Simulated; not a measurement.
I I, configuration [Kr] 4d10 5s2 5p5. Calculated with a radial shooting solver on a logarithmic mesh with Libxc functionals: scalar-relativistic Kohn-Sham, SCAN, spin-unpolarised, spherical densities, finite nucleus; meta-GGA in the generalised Kohn-Sham scheme; Fermi nuclear charge, rms radius 4.75 fm.

Radial electron density D(r) = 4 pi r^2 rho(r):

| r (bohr) | D(r) (e/bohr) |
|---|---|
| 0.001091 | 2.272 |
| 0.001456 | 3.718 |
| 0.001941 | 6.006 |
| 0.002589 | 9.536 |
| 0.003453 | 14.80 |
| 0.004606 | 22.27 |
| 0.006143 | 32.18 |
| 0.008194 | 44.07 |
| 0.01093 | 56.26 |
| 0.01458 | 65.68 |
| 0.01944 | 68.92 |
| 0.02593 | 65.28 |
| 0.03458 | 60.22 |
| 0.04613 | 63.55 |
| 0.06152 | 78.04 |
| 0.08205 | 89.14 |
| 0.1086 | 80.58 |
| 0.1448 | 64.47 |
| 0.1931 | 67.89 |
| 0.2576 | 74.24 |
| 0.3436 | 50.83 |
| 0.4582 | 25.93 |
| 0.6112 | 26.85 |
| 0.8151 | 25.87 |
| 1.087 | 13.79 |
| 1.45 | 6.452 |
| 1.934 | 4.399 |
| 2.58 | 2.700 |
| 3.44 | 1.035 |
| 4.589 | 0.2255 |
| 6.12 | 0.02496 |
| 8.163 | 0.001215 |

D(r) has 4 maxima, at r = 0.0191, 0.0840, 0.244, 0.700 bohr, and minima at 0.0372, 0.159, 0.508 bohr, inside which lie 1.99, 11.17, 28.92 electrons.

Run time: the calculation behind this needed 0.1 s on one thread (processor not recorded).
